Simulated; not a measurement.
A set of 12 reactions (group exchange), with CCSD(T)/CBS values in kJ/mol:

| reaction | ΔE |
| --- | --- |
| `C=CCCCCCC` + `CCCO` → `CCCCCCCCO` + `C=CC` | 0.4 |
| `[F][SnH2][SH]` + `BO` → `O[BH][SnH2][F]` + H₂S | 58.6 |
| `CC[NH][AlH2]` + `C[CH2][AlH2]` → `C[CH2][AlH][AlH2]` + `CCN` | 98.3 |
| `S=C[SiH2][SnH3]` + `C[SiH3]` → `[SiH3]C[SiH2]C=S` + `[SnH4]` | 24.8 |
| `O=CC[SiH3]` + `CSBCl` → `CSB[SiH3]` + `O=CCCl` | 156.1 |
| `[OH][Al]([F])[CH2][SiH3]` + `CSCS` → `CSC([SiH3])S` + `[CH3][Al]([OH])[F]` | 16.7 |
| `[Cl][In]([Cl])[Cl]` + `CC1BO1` → `[Cl][In]([Cl])[CH]1BO1` + `CCl` | 152.7 |
| `[F][Al]([Cl])[Cl]` + `CC(O)F` → `[F][Al]([F])[Cl]` + `CC(O)Cl` | -16.7 |
| `CB(Cl)N([SiH3])[SiH3]` + `O[SiH3]` → `CB(Cl)[SiH2]O` + `[SiH3]N[SiH3]` | 137.0 |
| `OC[SiH2][SiH3]` + `CCB(N)S` → `NB(S)[SiH2][SiH3]` + `CCCO` | 13.5 |
| `[SiH3][AlH][S][SiH3]` + `CC[SiH2]F` → `F[SiH2]CC[SiH3]` + `[AlH2][S][SiH3]` | 23.6 |
| `CC(F)(F)[SiH2]F` + `CB(F)CCl` → `CB(F)[SiH2]F` + `CC(F)(F)CCl` | 24.3 |

Isolated molecules relaxed with PBE0-D4/def2-TZVP; ΔE leaves out vibrations. CCSD(T)/CBS adds triple-zeta CCSD(T) − MP2 to the extrapolated MP2 energy (def2 sets, frozen cores). This one scheme is used for every species. Functionals use def2-TZVPP. B3LYP here is the variant with VWN-RPA as its local correlation; programs differ in this. Elements past krypton have def2 core potentials. For In, Sn outer-core shells are correlated without core-valence functions, which leaves a few kJ/mol of doubt a bond. One conformer a species, not always the lowest.

Question: Give the mean, mean absolute and largest difference (level minus CCSD(T)/CBS, kJ/mol) for: PBE0-D4, B3LYP-D4, ωB97M-V, B2PLYP, B3LYP, HF/def2-TZVPP, MP2/def2-TZVPP, SCS-MP2/def2-TZVPP, CCSD/def2-TZVPP, CCSD(T)/def2-TZVPP, HF/def2-QZVPP, SCS-MP2/def2-QZVPP, HF/CBS(def2), CCSD/CBS(def2). (Best estimate.)

Answer: Computed: 
```tsv
level	mean	mean absolute	largest
PBE0-D4	-0.9	4.9	-13.9
B3LYP-D4	0.5	2.0	4.9
ωB97M-V	1.8	4.9	10.2
B2PLYP	1.6	2.4	6.3
B3LYP	0.9	4.1	-14.2
HF/def2-TZVPP	6.0	9.2	23.7
MP2/def2-TZVPP	2.1	4.9	11.9
SCS-MP2/def2-TZVPP	1.5	3.9	9.9
CCSD/def2-TZVPP	0.2	2.0	-5.9
CCSD(T)/def2-TZVPP	-0.5	2.0	-6.3
HF/def2-QZVPP	6.0	9.2	24.2
SCS-MP2/def2-QZVPP	1.8	4.1	10.9
HF/CBS(def2)	6.0	9.2	24.4
CCSD/CBS(def2)	0.7	1.4	3.4
```

The largest T1 diagnostic in the set is 0.015, for `S=C[SiH2][SnH3]` (customary mark 0.02).

CCSD(T)/CBS is a level of theory with its own doubt, and the functionals carry their triple-zeta basis error, so these figures describe this set and don't rank the functionals.

Wall times of runs on species here (3 to 27 atoms): PBE0-D4/def2-TZVPP single point (47 runs), 0.25 to 25 s each on 2 to 5 threads, plus one NVIDIA H100 GPU for 3 of the runs; wB97M-V/def2-TZVPP single point (47 runs), 0.7 to 37 s each on 2 to 5 threads, plus one NVIDIA H100 GPU for 3 of the runs; MP2/def2-QZVPP single point (37 runs), 4.3 to 53 s each on 2 to 5 threads, plus one NVIDIA H100 GPU for 3 of the runs; PBE0-D4/def2-TZVP vibrational analysis (35 runs), 2.9 s to 5.3 min each on 2 to 4 threads, plus one NVIDIA H100 GPU for 2 of the runs. They ran on various AMD EPYC, Arm Neoverse and Intel Xeon processors (where recorded). Some hosts and some GPUs were shared with other jobs. The program was a development build.
